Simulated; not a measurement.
A set of 12 reactions (redistribution), with CCSD(T)/CBS values in kJ/mol:

```
                                                                            reaction      ΔE
     `C[SiH2][AlH][GaH2]` + `[AlH2][SiH2]P` → `C[SiH2][AlH][AlH2]` + `P[SiH2][GaH2]`     8.6
                     `C[SiH2]OCN` + `CO[SiH](Cl)Cl` → `NCO[SiH2]Cl` + `CO[SiH](C)Cl`   -27.2
                     `Cl[SiH2][O][GeH3]` + `CB(C)F` → `[SiH3][O][GeH3]` + `CB(F)CCl`   190.6
           `F[Si](Cl)(Cl)O[SiH3]` + `COB(O)OC` → `O[Si](F)(Cl)O[SiH3]` + `COB(Cl)OC`    20.1
       `C[N](C)[Zn][NH2]` + `[OH][SnH2][F]` → `C[N](C)[ZnH]` + `[NH2][SnH]([OH])[F]`     2.0
                   `CB(C)N=C=O` + `F[SiH2][SnH3]` → `CB(C)[SiH2]F` + `O=C=[N][SnH3]`   104.5
`[NH]=[Nb]([OH])([Cl])[Cl]` + `N[SiH2]S` → `[NH]=[Nb]([NH2])([Cl])[Cl]` + `O[SiH2]S`   -12.0
    `[CH3][Al]([GaH2])[BH]Cl` + `C[SiH2]Br` → `C[SiH2]BCl` + `[CH3][Al]([GaH2])[Br]`   -85.4
   `[CH3][In]([NH2])[SH]` + `O=C[SiH](O)O` → `[CH3][In]([NH2])[CH]=O` + `O[SiH](O)S`    48.0
           `CB(C)N=C=O` + `F[Si](F)(F)[SnH3]` → `C[B](C)[SnH3]` + `O=C=N[Si](F)(F)F`    33.7
     `[SiH3][CH]([SiH3])[GaH2]` + `BOC(C)C` → `C[CH](C)[GaH2]` + `BOC([SiH3])[SiH3]`   106.0
      `[CH3][Al]([GaH2])[BH]Cl` + `ClB[SeH]` → `[CH3][Al]([Cl])[GaH2]` + `ClBB[SeH]`  -113.0
```

Program: an electronic-structure code. Geometries: PBE0-D4/def2-TZVP. ΔE: electronic, gas phase. CCSD(T)/CBS adds triple-zeta CCSD(T) − MP2 to the extrapolated MP2 energy (def2 sets, frozen cores). Functionals use def2-TZVPP. B3LYP here is the variant with VWN-RPA as its local correlation; programs differ in this. def2 core potentials past Kr. For Br, Ga, Ge, In, Nb, Se, Sn outer-core shells are correlated without core-valence functions, which leaves a few kJ/mol of doubt a bond. Scalar relativity is left out up to krypton. One conformer a species, not always the lowest.

Question: Give the mean, mean absolute and largest difference (level minus CCSD(T)/CBS, kJ/mol) for: PBE-D4, r2SCAN-D4, B3LYP-D4, ωB97X-V, r2SCAN, B3LYP, HF/def2-TZVPP, SCS-MP2/def2-TZVPP, CCSD/def2-TZVPP, HF/def2-QZVPP, SCS-MP2/def2-QZVPP, HF/CBS(def2), MP2/CBS(def2), CCSD/CBS(def2). (Best estimate.)

Answer: The calculation gave: 
| level | mean | mean absolute | largest |
| --- | --- | --- | --- |
| PBE-D4 | 2.0 | 6.9 | 20.7 |
| r2SCAN-D4 | 1.3 | 3.2 | 8.1 |
| B3LYP-D4 | 0.0 | 4.3 | 11.6 |
| ωB97X-V | -0.1 | 2.9 | 9.2 |
| r2SCAN | 1.4 | 3.3 | 8.4 |
| B3LYP | 0.8 | 4.9 | 14.8 |
| HF/def2-TZVPP | -1.6 | 4.5 | -13.6 |
| SCS-MP2/def2-TZVPP | -1.4 | 1.6 | -3.7 |
| CCSD/def2-TZVPP | -1.3 | 1.4 | -3.5 |
| HF/def2-QZVPP | -1.5 | 4.4 | -14.0 |
| SCS-MP2/def2-QZVPP | -0.7 | 1.2 | -2.7 |
| HF/CBS(def2) | -1.5 | 4.4 | -14.0 |
| MP2/CBS(def2) | 0.8 | 2.3 | 7.1 |
| CCSD/CBS(def2) | -0.1 | 0.9 | -3.0 |

The largest T1 diagnostic in the set is 0.020, for `[NH]=[Nb]([OH])([Cl])[Cl]` (customary mark 0.02).

CCSD(T)/CBS is a level of theory with its own doubt, and the functionals carry their triple-zeta basis error, so these figures describe this set and don't rank the functionals.

Wall-clock times of runs on species here (5 to 14 atoms): PBE-D4/def2-TZVPP single point (46 runs), 1.1 to 5 s each on 2 to 4 threads, plus one NVIDIA H100 GPU for one of the runs; B3LYP-D4/def2-TZVPP single point (46 runs), 1.8 to 12 s each on 2 to 4 threads, plus one NVIDIA H100 GPU for one of the runs; wB97X-V/def2-TZVPP single point (46 runs), 2.1 to 17 s each on 2 to 4 threads, plus one NVIDIA H100 GPU for one of the runs; MP2/def2-QZVPP single point (43 runs), 2.7 to 39 s each on 2 to 4 threads, plus one NVIDIA H100 GPU for 3 of the runs; PBE0-D4/def2-TZVP relaxation (46 runs), 7.5 s to 5.7 min each on 2 to 4 threads, plus one NVIDIA H100 GPU for 3 of the runs; PBE0-D4/def2-TZVP vibrational analysis (43 runs), 42 s to 7.6 min each on 2 to 4 threads, plus one NVIDIA H100 GPU for 2 of the runs. They ran on various AMD EPYC, Arm Neoverse and Intel Xeon processors (where recorded). Some hosts and some GPUs were shared with other jobs. The program was a development build.
